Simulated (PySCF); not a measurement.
**Two-component Hartree-Fock for Bk⁸⁴⁺ (berkelium, charge +84)**

Start: [Ne] 3s2 3p1; 3p1/2 filled at m_j = +1/2. Calculated with PySCF 2.14 in an uncontracted even-tempered set (17 s from 36 bohr⁻², ratio 2.4; 15 p from 47 bohr⁻², ratio 2.4; 4 d from 150 bohr⁻², ratio 2.6; 4 f from 230 bohr⁻², ratio 2.6): generalised Hartree-Fock with the X2C-1e Hamiltonian and a Gaussian nucleus; one run each with spin-orbit coupling (SO) switched off, then screened by Boettger's factors.

```json
{"spinor shell": "1s1/2", "electrons": "2", "ε, spin-free (eV)": "-141025.0", "ε, screened SO (eV)": "-140910.0", "weight of nominal j (screened SO)": "1.000", "rms radius, screened SO (bohr)": "0.0140"}
{"spinor shell": "2s1/2", "electrons": "2", "ε, spin-free (eV)": "-33613.4", "ε, screened SO (eV)": "-33574.2", "weight of nominal j (screened SO)": "1.000", "rms radius, screened SO (bohr)": "0.0563"}
{"spinor shell": "2p1/2", "electrons": "2", "ε, spin-free (eV)": "-28975.2", "ε, screened SO (eV)": "-32791.7", "weight of nominal j (screened SO)": "1.000", "rms radius, screened SO (bohr)": "0.0468"}
{"spinor shell": "2p3/2", "electrons": "4", "ε, spin-free (eV)": "-28975.2", "ε, screened SO (eV)": "-27665.9", "weight of nominal j (screened SO)": "1.000", "rms radius, screened SO (bohr)": "0.0566"}
{"spinor shell": "3s1/2", "electrons": "2", "ε, spin-free (eV)": "-13568.5", "ε, screened SO (eV)": "-13556.2", "weight of nominal j (screened SO)": "1.000", "rms radius, screened SO (bohr)": "0.137"}
{"spinor shell": "3p1/2", "electrons": "1", "ε, spin-free (eV)": "-12282.1", "ε, screened SO (eV)": "-13318.4", "weight of nominal j (screened SO)": "1.000", "rms radius, screened SO (bohr)": "0.128"}
```

```tsv
quantity	spin-free	screened SO
E (hartree)	-21950.18733	-22083.39319
M_J	1/2	1/2
⟨J²⟩	1.101	0.750
⟨L²⟩	2.000	2.093
⟨S²⟩	0.750	0.843
```

Each row is a mean over spinors that exchange with the open shell spreads, by up to 35.513 eV (2p1/2).

Breit and QED terms are absent; they matter most for the inner s and p1/2 levels.

Densities and radii are taken from the X2C orbitals without a picture-change correction, which distorts them close to the nucleus.

Without spin-orbit coupling the j labels of p, d and f shells carry no meaning; the spin-free column gives the mean over the occupied spinors of each nl shell, and its ⟨J²⟩ belongs to a mixture of degenerate components.
